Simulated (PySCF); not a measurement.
PySCF was given this input:
```python
from pyscf import gto, scf, dft, solvent

mol = gto.Mole()
mol.atom = '''
    Se   -0.523871    0.257141    0.457081
    Si    1.264004    1.356835   -0.441931
    H     1.016627    2.756077   -0.134079
    H     1.287387    1.090619   -1.876923
    H     2.477634    0.850302    0.191476
    Si   -0.281538   -1.839070   -0.415077
    H     1.077412   -2.295034   -0.139527
    H    -0.512299   -1.762705   -1.854447
    H    -1.289693   -2.630746    0.270874
'''
mol.basis = '6-31g'
mol.charge = 0
mol.spin = 0
mol.verbose = 4
mol.build()

mf = dft.RKS(mol)
mf.xc = 'pbe'
mf = mf.PCM()
mf.with_solvent.method = 'SS(V)PE'
mf.with_solvent.eps = 8.93
mf.kernel()
```

Task: Give the total energy at the level PBE/6-31G, SS(V)PE(dichloromethane) (PySCF).

Result: -5966.024346 Ry

Task: Predict the HOMO-LUMO gap from PBE/6-31G, SS(V)PE(dichloromethane).

Result: 4.55 eV

Task: Predict the Mulliken (on the basis functions themselves) charges in atom order from PBE/6-31G, SS(V)PE(dichloromethane).

Result: Se1 -0.28, Si2 0.26, H3 -0.04, H4 -0.05, H5 -0.04, Si6 0.26, H7 -0.05, H8 -0.04, H9 -0.04

Task: What is the computed HOMO energy (PBE/6-31G, SS(V)PE(dichloromethane))?

Result: -5.66 eV
